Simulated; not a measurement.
Isolated molecules relaxed with PBE0-D4/def2-TZVP; ΔE leaves out vibrations. CCSD(T)/CBS adds triple-zeta CCSD(T) − MP2 to the extrapolated MP2 energy (def2 sets, frozen cores). Functionals use def2-TZVPP. Each species was taken in one conformer, which may not be the lowest.

Reaction (ligand exchange at the Si–N bond): `CN[SiH2]F` + `C[SiH2]N` → `C[SiH2]N[SiH2]F` + CH₃NH₂

```
          species  B2PLYP energy (Eh)
      `CN[SiH2]F`          -485.72963
       `C[SiH2]N`          -386.43953
`C[SiH2]N[SiH2]F`          -776.36157
           CH₃NH₂           -95.81051
```

Task: Work out ΔE.

Result: ΔE = (-776.36157) + (-95.81051) − (-485.72963) − (-386.43953) = -0.00292 Eh = -0.08 eV. CCSD(T)/CBS gives -0.11 eV.

Largest T1 diagnostic among the species: 0.011.

Wall-clock times of runs on species here: PBE0-D4/def2-TZVP vibrational analysis (3 runs), 25 s to 3.2 min each. They ran on 2 threads of AMD EPYC 7R13 (where recorded). Some shared hosts; development build.
